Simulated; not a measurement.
Relaxation of [Li(Me)]+ (intended: bonds Li1–C2, C2–H3, C2–H4, C2–H5; every atom displaced at random, sigma 0.20 A). Method: frozen-core CCSD(T)/def2-TZVP, unrestricted.

Input:
```yaml
crystal:
  periodic: [false, false, false]
  atoms:
    - { symbol: Li, position_ang: [-1.2054, -0.752, -0.8208] }
    - { symbol: C, position_ang: [0.1097, -0.0211, -0.1992] }
    - { symbol: H, position_ang: [0.8569, -0.5154, 0.7143] }
    - { symbol: H, position_ang: [-0.2355, 0.5282, 0.839] }
    - { symbol: H, position_ang: [0.4743, 0.7603, -0.5333] }
basis:
  gaussian: { orbitals: def2-TZVP }
correlation:
  method: ccsd_t
scf:
  omitted_lower_state_checks: [cluster_reference, increment]
total_charge: 1
magnetization:
  spin_polarized: true
  initial_magnetization: 1
relax:
  f_tol: 0.004
  max_steps: 150
  escape_saddle: false
```

Output:

```
[...]
perturbative tasks: 816 of 16320
perturbative tasks: 1632 of 16320
perturbative tasks: 2448 of 16320
perturbative tasks: 3264 of 16320
perturbative tasks: 4080 of 16320
perturbative tasks: 4896 of 16320
perturbative tasks: 5712 of 16320
perturbative tasks: 6528 of 16320
perturbative tasks: 7344 of 16320
perturbative tasks: 8160 of 16320
perturbative tasks: 8976 of 16320
perturbative tasks: 9792 of 16320
perturbative tasks: 10608 of 16320
perturbative tasks: 11424 of 16320
perturbative tasks: 12240 of 16320
perturbative tasks: 13056 of 16320
perturbative tasks: 13872 of 16320
perturbative tasks: 14688 of 16320
perturbative tasks: 15504 of 16320
perturbative correction -0.11932463 eV, -0.0043850994 hartree
the calculation of the forces begins
relax step   6: F+E_penalty+E_count = -1280.20160006 eV  Δ(F+E_penalty+E_count) = -1.974e-2 eV  max|allowed force component| = 3.302e-2 eV/Å  Δτ_max = 0.0868 Å  (25 SCF iters, accepted)
these checks for a lower state are left out or cut short: starts, cluster_reference, orbital_swaps, neighbouring_geometries, increment
integrals: 0.04 GiB planned
549 factors; integrals over basis functions are off by at most 5.9e-4 eV
mean field: 0.10 GiB planned
mean field -1274.46569226 eV, -46.8357503265 hartree, gradient 2.4e-6 eV, S^2 0.759424; 0 other end points of the search recorded, 0 dependent functions left out
1 core orbitals not correlated
reference -1274.46569226 eV, -46.8357503265 hartree; 5, 4 occupied and 57, 58 virtual orbitals, 549 factors
densities: 0.30 GiB planned
second order -4.91398435 eV of doubles, -0.00000000 eV of singles
coupled cluster: 0.22 GiB planned
cycle   1  -5.45024945 eV  change   -5.4e-1 eV  update   4.1e-2  0.11 s
cycle   2  -5.60578279 eV  change   -1.6e-1 eV  update   1.4e-2  0.09 s
cycle   3  -5.61725780 eV  change   -1.1e-2 eV  update   4.4e-3  0.09 s
cycle   4  -5.61679488 eV  change    4.6e-4 eV  update   1.6e-3  0.09 s
cycle   5  -5.61715410 eV  change   -3.6e-4 eV  update   5.2e-4  0.12 s
cycle   6  -5.61726026 eV  change   -1.1e-4 eV  update   1.3e-4  0.11 s
cycle   7  -5.61726323 eV  change   -3.0e-6 eV  update   4.6e-5  0.11 s
cycle   8  -5.61725473 eV  change    8.5e-6 eV  update   1.4e-5  0.12 s
cycle   9  -5.61725569 eV  change   -9.5e-7 eV  update   3.8e-6  0.13 s
cycle  10  -5.61725661 eV  change   -9.2e-7 eV  update   1.1e-6  0.12 s
perturbative tasks: 0 of 16320
perturbative tasks: 816 of 16320
perturbative tasks: 1632 of 16320
perturbative tasks: 2448 of 16320
perturbative tasks: 3264 of 16320
perturbative tasks: 4080 of 16320
perturbative tasks: 4896 of 16320
perturbative tasks: 5712 of 16320
perturbative tasks: 6528 of 16320
perturbative tasks: 7344 of 16320
perturbative tasks: 8160 of 16320
perturbative tasks: 8976 of 16320
perturbative tasks: 9792 of 16320
perturbative tasks: 10608 of 16320
perturbative tasks: 11424 of 16320
perturbative tasks: 12240 of 16320
perturbative tasks: 13056 of 16320
perturbative tasks: 13872 of 16320
perturbative tasks: 14688 of 16320
perturbative tasks: 15504 of 16320
perturbative correction -0.11930773 eV, -0.0043844782 hartree
the calculation of the forces begins
relax step   7: F+E_penalty+E_count = -1280.20225659 eV  Δ(F+E_penalty+E_count) = -6.565e-4 eV  max|allowed force component| = 2.700e-2 eV/Å  Δτ_max = 0.0288 Å  (26 SCF iters, accepted)
these checks for a lower state are left out or cut short: starts, cluster_reference, orbital_swaps, neighbouring_geometries, increment
integrals: 0.04 GiB planned
549 factors; integrals over basis functions are off by at most 5.9e-4 eV
mean field: 0.10 GiB planned
mean field -1274.46599038 eV, -46.8357612825 hartree, gradient 3.0e-6 eV, S^2 0.759382; 0 other end points of the search recorded, 0 dependent functions left out
1 core orbitals not correlated
reference -1274.46599038 eV, -46.8357612825 hartree; 5, 4 occupied and 57, 58 virtual orbitals, 549 factors
densities: 0.30 GiB planned
second order -4.91370860 eV of doubles, -0.00000000 eV of singles
coupled cluster: 0.22 GiB planned
cycle   1  -5.45006356 eV  change   -5.4e-1 eV  update   4.1e-2  0.13 s
cycle   2  -5.60562852 eV  change   -1.6e-1 eV  update   1.4e-2  0.10 s
cycle   3  -5.61708225 eV  change   -1.1e-2 eV  update   4.3e-3  0.12 s
cycle   4  -5.61661624 eV  change    4.7e-4 eV  update   1.6e-3  0.18 s
cycle   5  -5.61697614 eV  change   -3.6e-4 eV  update   5.2e-4  0.19 s
cycle   6  -5.61708216 eV  change   -1.1e-4 eV  update   1.3e-4  0.19 s
cycle   7  -5.61708524 eV  change   -3.1e-6 eV  update   4.6e-5  0.18 s
cycle   8  -5.61707676 eV  change    8.5e-6 eV  update   1.4e-5  0.18 s
cycle   9  -5.61707758 eV  change   -8.2e-7 eV  update   3.8e-6  0.19 s
perturbative tasks: 0 of 16320
perturbative tasks: 816 of 16320
perturbative tasks: 1632 of 16320
perturbative tasks: 2448 of 16320
perturbative tasks: 3264 of 16320
perturbative tasks: 4080 of 16320
perturbative tasks: 4896 of 16320
perturbative tasks: 5712 of 16320
perturbative tasks: 6528 of 16320
perturbative tasks: 7344 of 16320
perturbative tasks: 8160 of 16320
perturbative tasks: 8976 of 16320
perturbative tasks: 9792 of 16320
perturbative tasks: 10608 of 16320
perturbative tasks: 11424 of 16320
perturbative tasks: 12240 of 16320
perturbative tasks: 13056 of 16320
perturbative tasks: 13872 of 16320
perturbative tasks: 14688 of 16320
perturbative tasks: 15504 of 16320
perturbative correction -0.11928279 eV, -0.0043835618 hartree
the calculation of the forces begins
relax step   8: F+E_penalty+E_count = -1280.20235075 eV  Δ(F+E_penalty+E_count) = -9.416e-5 eV  max|allowed force component| = 1.478e-3 eV/Å  Δτ_max = 0.0045 Å  (26 SCF iters, accepted)
these checks for a lower state are left out or cut short: cluster_reference, increment
integrals: 0.04 GiB planned
549 factors; integrals over basis functions are off by at most 5.9e-4 eV
mean field: 0.10 GiB planned
mean field -1274.46599038 eV, -46.8357612825 hartree, gradient 3.0e-6 eV, S^2 0.759382; 1 other end points of the search recorded, 0 dependent functions left out
1 core orbitals not correlated
reference -1274.46599038 eV, -46.8357612825 hartree; 5, 4 occupied and 57, 58 virtual orbitals, 549 factors
densities: 0.30 GiB planned
second order -4.91370860 eV of doubles, -0.00000000 eV of singles
coupled cluster: 0.22 GiB planned
cycle   1  -5.45006357 eV  change   -5.4e-1 eV  update   4.1e-2  0.14 s
cycle   2  -5.60562852 eV  change   -1.6e-1 eV  update   1.4e-2  0.12 s
cycle   3  -5.61708226 eV  change   -1.1e-2 eV  update   4.3e-3  0.11 s
cycle   4  -5.61661624 eV  change    4.7e-4 eV  update   1.6e-3  0.10 s
cycle   5  -5.61697612 eV  change   -3.6e-4 eV  update   5.2e-4  0.10 s
cycle   6  -5.61708217 eV  change   -1.1e-4 eV  update   1.3e-4  0.10 s
cycle   7  -5.61708524 eV  change   -3.1e-6 eV  update   4.6e-5  0.10 s
cycle   8  -5.61707677 eV  change    8.5e-6 eV  update   1.4e-5  0.09 s
cycle   9  -5.61707758 eV  change   -8.1e-7 eV  update   3.8e-6  0.09 s
cycle  10  -5.61707854 eV  change   -9.7e-7 eV  update   1.1e-6  0.09 s
perturbative tasks: 0 of 16320
perturbative tasks: 816 of 16320
perturbative tasks: 1632 of 16320
perturbative tasks: 2448 of 16320
perturbative tasks: 3264 of 16320
perturbative tasks: 4080 of 16320
perturbative tasks: 4896 of 16320
perturbative tasks: 5712 of 16320
perturbative tasks: 6528 of 16320
perturbative tasks: 7344 of 16320
perturbative tasks: 8160 of 16320
perturbative tasks: 8976 of 16320
perturbative tasks: 9792 of 16320
perturbative tasks: 10608 of 16320
perturbative tasks: 11424 of 16320
perturbative tasks: 12240 of 16320
perturbative tasks: 13056 of 16320
perturbative tasks: 13872 of 16320
perturbative tasks: 14688 of 16320
perturbative tasks: 15504 of 16320
perturbative correction -0.11928281 eV, -0.0043835623 hartree
the calculation of the forces begins
mean field evaluation 96: about -1274.4660 eV, gradient 3.0e-6 eV
Total energy: -1280.20235173 eV, -47.0465686739 hartree
Atom 0 at    -1.345678    -0.987179    -0.940602 Å, force     0.000086    -0.000063    -0.000047 eV/Å
Atom 1 at     0.265602     0.194788     0.185607 Å, force     0.001478     0.000919     0.000472 eV/Å
Atom 2 at     0.860147    -0.657261     0.504216 Å, force    -0.000206    -0.001098     0.000004 eV/Å
Atom 3 at    -0.394847     0.665607     0.908893 Å, force    -0.000820     0.000162     0.000227 eV/Å
Atom 4 at     0.614776     0.784045    -0.658114 Å, force    -0.000539     0.000080    -0.000656 eV/Å
Dipole moment:    -0.986933    -0.723946    -0.689798 e Å
Checks for a lower state left out: cluster_reference, increment
```

Vibrations at the relaxed geometry, end of the output:

```
perturbative tasks: 9792 of 16320
perturbative tasks: 10608 of 16320
perturbative tasks: 11424 of 16320
perturbative tasks: 12240 of 16320
perturbative tasks: 13056 of 16320
perturbative tasks: 13872 of 16320
perturbative tasks: 14688 of 16320
perturbative tasks: 15504 of 16320
perturbative correction -0.11937565 eV, -0.0043869743 hartree
the calculation of the forces begins
Total energy: -1280.20235098 eV, -47.0465686461 hartree
Atom 0 at    -1.345678    -0.987179    -0.940602 Å, force     0.000086    -0.000064    -0.000047 eV/Å
Atom 1 at     0.265602     0.194788     0.185607 Å, force     0.001478     0.000920     0.000469 eV/Å
Atom 2 at     0.860147    -0.657261     0.504216 Å, force    -0.000205    -0.001099     0.000005 eV/Å
Atom 3 at    -0.394847     0.665607     0.908893 Å, force    -0.000821     0.000163     0.000228 eV/Å
Atom 4 at     0.614776     0.784045    -0.658114 Å, force    -0.000539     0.000079    -0.000655 eV/Å
Dipole moment:    -0.986933    -0.723946    -0.689798 e Å
Vibrations: 256.73 256.97 313.37 920.29 1411.02 1411.13 3066.16 3243.20 3243.27 cm⁻¹, zero-point energy 0.875461 eV
Checks for a lower state left out: cluster_reference, increment
```

Outcome: the intended bonds are there; minimum. Frozen core orbitals: 1, fewer than the noble-gas cores hold. <S²> of the reference = 0.76. Bonds are judged by distance (1.2 times the sum of covalent radii, 1.32 for bridging hydrogen, 1.5 where pieces are held stiffly; atoms across a flat four-ring of two O, N, S or halogen bridges, and doubly bridged s-block atoms, are not joined).
